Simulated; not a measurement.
A set of 12 reactions (ligand exchange), with CCSD(T)/CBS values in kJ/mol:

| reaction | ΔE |
| --- | --- |
| `[SiH3][GaH2]` + `B1CN1` → `[GaH2][N]1BC1` + SiH₄ | -57.4 |
| `BC(=O)O` + `COC(O)S` → `BSC(O)OC` + `O=CO` | -108.3 |
| `BN([SiH3])[SiH3]` + `[OH][Al]([SH])[Cl]` → `[SiH3][O][Al]([SH])[Cl]` + `BN[SiH3]` | -66.7 |
| `C[SiH](O)N[SiH2]O` + `O[SiH2]F` → `O[SiH2]O[SiH2]F` + `C[SiH](N)O` | -47.8 |
| `BN([SiH3])C=C` + `N=CCl` → `[SiH3]/N=C/Cl` + `BNC=C` | -12.2 |
| `C=[CH][GeH2][SiH3]` + `[OH][Mg][SH]` → `[SiH3][O][Mg][SH]` + `C=[CH][GeH3]` | -104.6 |
| `O[SiH2]OP` + `PBS` → `PBSP` + `O[SiH2]O` | -19.0 |
| `[OH][AlH][SiH2]O` + HCl → `[OH][AlH][Cl]` + `O[SiH3]` | -183.2 |
| `C=[CH][AlH][SiH2]Cl` + `N=CO` → `O/C=N/[SiH2]Cl` + `C=[CH][AlH2]` | -59.7 |
| `C[SiH2][S][Ti]([Cl])([Cl])[Cl]` + `C=C(O)F` → `C=C(F)O[SiH2]C` + `[SH][Ti]([Cl])([Cl])[Cl]` | -9.2 |
| `[SiH3][GaH2]` + `[OH][Sc]([Cl])[Cl]` → `[SiH3][O][Sc]([Cl])[Cl]` + `[GaH3]` | -90.2 |
| `[AlH2][SiH]([SiH3])O[SiH3]` + `O[Si](O)(O)O` → `O[Si](O)(O)[O][AlH2]` + `[SiH3]O[SiH2][SiH3]` | -165.0 |

Calculated with an electronic-structure code (gas phase, PBE0-D4/def2-TZVP geometries, no zero-point term in ΔE). CCSD(T)/CBS is the MP2 limit (def2-TZVPP, def2-QZVPP) plus CCSD(T) − MP2 in def2-TZVPP, frozen cores. This one scheme is used for every species. Double bonds are as drawn, so ΔE can hold a change between cis and trans. Functionals use def2-TZVPP. For Ga, Ge, Mg, Sc, Ti outer-core shells are correlated without core-valence functions, which leaves a few kJ/mol of doubt a bond. Scalar relativity is left out up to krypton. Each species was taken in one conformer, which may not be the lowest.

Q: Give the mean, mean absolute and largest difference (level minus CCSD(T)/CBS, kJ/mol) for: PBE-D4, r2SCAN-D4, PBE0-D4, ωB97X-V, ωB97M-V, B2PLYP, PBE, r2SCAN, PBE0, MP2/def2-TZVPP, CCSD(T)/def2-TZVPP, HF/def2-QZVPP, MP2/CBS(def2), CCSD/CBS(def2). (Estimate.)

A: The calculation gave: 
```
             level   mean  mean absolute  largest
            PBE-D4   10.8           14.8     27.2
         r2SCAN-D4    0.3            3.8    -10.3
           PBE0-D4    7.2           10.2     19.7
           ωB97X-V    0.8            3.1     -7.2
           ωB97M-V   -0.8            3.4     -7.8
            B2PLYP   -4.5            5.3    -11.3
               PBE    9.1           13.4     26.6
            r2SCAN   -0.1            4.0    -11.5
              PBE0    5.7            9.3     19.1
    MP2/def2-TZVPP   -4.6            5.8    -13.4
CCSD(T)/def2-TZVPP   -0.3            1.6     -4.8
     HF/def2-QZVPP  -15.5           21.8    -32.2
     MP2/CBS(def2)   -4.3            6.2    -12.0
    CCSD/CBS(def2)   -1.5            2.9     -6.5
```

The largest T1 diagnostic in the set is 0.026, for `[SH][Ti]([Cl])([Cl])[Cl]` (customary mark 0.02).

CCSD(T)/CBS is a level of theory with its own doubt, and the functionals carry their triple-zeta basis error, so these figures describe this set and don't rank the functionals.

Wall-clock times of runs on species here (2 to 15 atoms): PBE-D4/def2-TZVPP single point (47 runs), 0.25 to 6.5 s each on 2 to 4 threads, plus one NVIDIA H100 GPU for 5 of the runs; r2SCAN-D4/def2-TZVPP single point (47 runs), 0.6 to 10 s each on 2 to 4 threads, plus one NVIDIA H100 GPU for 5 of the runs; wB97X-V/def2-TZVPP single point (47 runs), 0.6 to 18 s each on 2 to 4 threads, plus one NVIDIA H100 GPU for 5 of the runs; MP2/def2-QZVPP single point (38 runs), 3.2 to 64 s each on 2 to 4 threads, plus one NVIDIA H100 GPU for 5 of the runs; CCSD(T)/def2-TZVPP single point (47 runs), 0.25 s to 8.5 min each on 2 to 4 threads, plus one NVIDIA H100 GPU for 6 of the runs; CCSD(T)/def2-QZVPP single point (8 runs), 0.95 s to 9.2 min each on 2 threads, plus one NVIDIA H100 GPU for one of the runs. They ran on various AMD EPYC, Arm Neoverse and Intel Xeon processors (where recorded). Some hosts and some GPUs were shared, so the times are rough. The program was a development build.
